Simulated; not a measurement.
Values are calculated unless marked as measured or tabulated.
Nb+, 40 electrons, occupied as [Kr] 4d4 (the NIST ground configuration). Code: a radial shooting solver on a logarithmic mesh with Libxc functionals. Model: non-relativistic Kohn-Sham, XLYP, spin-polarised, spherical densities, point nucleus; open shells are filled with parallel spins first (spin-orbit coupling, left out, can overturn this in heavy ions); relativity is left out, which matters for an element this heavy.

Local quantities along the radius. ELF = 1/(1 + alpha^2) is the electron localisation function; alpha = (tau - tau_W)/tau_unif compares the Pauli kinetic energy density with that of the uniform gas (summed over spins); s = |grad rho|/(2 (3 pi^2)^(1/3) rho^(4/3)) is the reduced gradient.

| r (bohr) | ELF | alpha | s |
|---|---|---|---|
| 0.002178 | 1.000 | 0.01988 | 0.3871 |
| 0.002516 | 1.000 | 0.02063 | 0.3907 |
| 0.002905 | 1.000 | 0.02154 | 0.3948 |
| 0.003382 | 0.999 | 0.02270 | 0.3999 |
| 0.003906 | 0.999 | 0.02406 | 0.4055 |
| 0.004511 | 0.999 | 0.02573 | 0.4121 |
| 0.00521 | 0.999 | 0.02780 | 0.4198 |
| 0.006017 | 0.999 | 0.03042 | 0.4288 |
| 0.006949 | 0.999 | 0.03374 | 0.4394 |
| 0.008025 | 0.999 | 0.03804 | 0.4519 |
| 0.009268 | 0.998 | 0.04371 | 0.4666 |
| 0.0107 | 0.997 | 0.05130 | 0.4839 |
| 0.01236 | 0.996 | 0.06173 | 0.5043 |
| 0.01428 | 0.994 | 0.07639 | 0.5283 |
| 0.01649 | 0.991 | 0.09757 | 0.5564 |
| 0.01919 | 0.983 | 0.1312 | 0.5908 |
| 0.02217 | 0.968 | 0.1806 | 0.6275 |
| 0.0256 | 0.938 | 0.2581 | 0.6668 |
| 0.02956 | 0.873 | 0.3813 | 0.7044 |
| 0.03414 | 0.752 | 0.5740 | 0.7308 |
| 0.03943 | 0.578 | 0.8545 | 0.7299 |
| 0.04554 | 0.412 | 1.194 | 0.6809 |
| 0.05259 | 0.318 | 1.463 | 0.5749 |
| 0.06074 | 0.312 | 1.485 | 0.4394 |
| 0.07014 | 0.390 | 1.251 | 0.3305 |
| 0.08101 | 0.530 | 0.9421 | 0.2853 |
| 0.09355 | 0.667 | 0.7060 | 0.3007 |
| 0.108 | 0.750 | 0.5780 | 0.3558 |
| 0.1258 | 0.765 | 0.5544 | 0.4370 |
| 0.1453 | 0.701 | 0.6524 | 0.5180 |
| 0.1678 | 0.544 | 0.9160 | 0.5714 |
| 0.1937 | 0.359 | 1.335 | 0.5408 |
| 0.2238 | 0.284 | 1.587 | 0.3999 |
| 0.2584 | 0.358 | 1.339 | 0.2527 |
| 0.2984 | 0.542 | 0.9200 | 0.2137 |
| 0.3447 | 0.702 | 0.6518 | 0.2701 |
| 0.398 | 0.773 | 0.5420 | 0.3759 |
| 0.4597 | 0.767 | 0.5516 | 0.5129 |
| 0.5309 | 0.666 | 0.7076 | 0.6734 |
| 0.6131 | 0.431 | 1.150 | 0.8114 |
| 0.7081 | 0.214 | 1.917 | 0.7763 |
| 0.8243 | 0.205 | 1.970 | 0.4890 |
| 0.952 | 0.432 | 1.147 | 0.3204 |
| 1.099 | 0.697 | 0.6591 | 0.3608 |
| 1.27 | 0.781 | 0.5289 | 0.4888 |
| 1.466 | 0.756 | 0.5679 | 0.6458 |
| 1.693 | 0.661 | 0.7168 | 0.8200 |
| 1.956 | 0.515 | 0.9696 | 1.008 |
| 2.259 | 0.366 | 1.317 | 1.206 |
| 2.609 | 0.249 | 1.736 | 1.429 |
| 3.013 | 0.166 | 2.245 | 1.725 |
| 3.479 | 0.102 | 2.969 | 2.179 |
| 4.018 | 0.054 | 4.180 | 2.905 |
| 4.678 | 0.022 | 6.608 | 4.172 |
| 5.402 | 0.008 | 11.36 | 6.227 |
| 6.239 | 0.002 | 22.13 | 10.06 |
| 7.205 | 0.000 | 50.66 | 17.80 |
| 8.321 | 0.000 | 138.9 | 34.04 |

On this mesh the ELF has minima near r = 0.061, 0.22, 0.82 bohr, which separate the shells, and maxima near 0.13 (0.76), 0.40 (0.77), 1.3 (0.78).

Self-consistent cycle (total energy in hartree, residual of the potential): 1: -3753.883563, 4e+00; 2: -3755.366944, 2e+00; 3: -3755.772792, 5e-01; 4: -3755.775622, 2e-01; 5: -3755.782515, 2e-02; 6: -3755.782557, 3e-03; 7: -3755.782558, 4e-04; 8: -3755.782558, 2e-04; 9: -3755.782558, 8e-06; 10: -3755.782558, 3e-06; 11: -3755.782558, 1e-06; 12: -3755.782558, 9e-08; 13: -3755.782558, 1e-08; 14: -3755.782558, 3e-09.

Time and hardware: the calculation behind this took 0.28 s of wall time on one thread (processor not recorded).
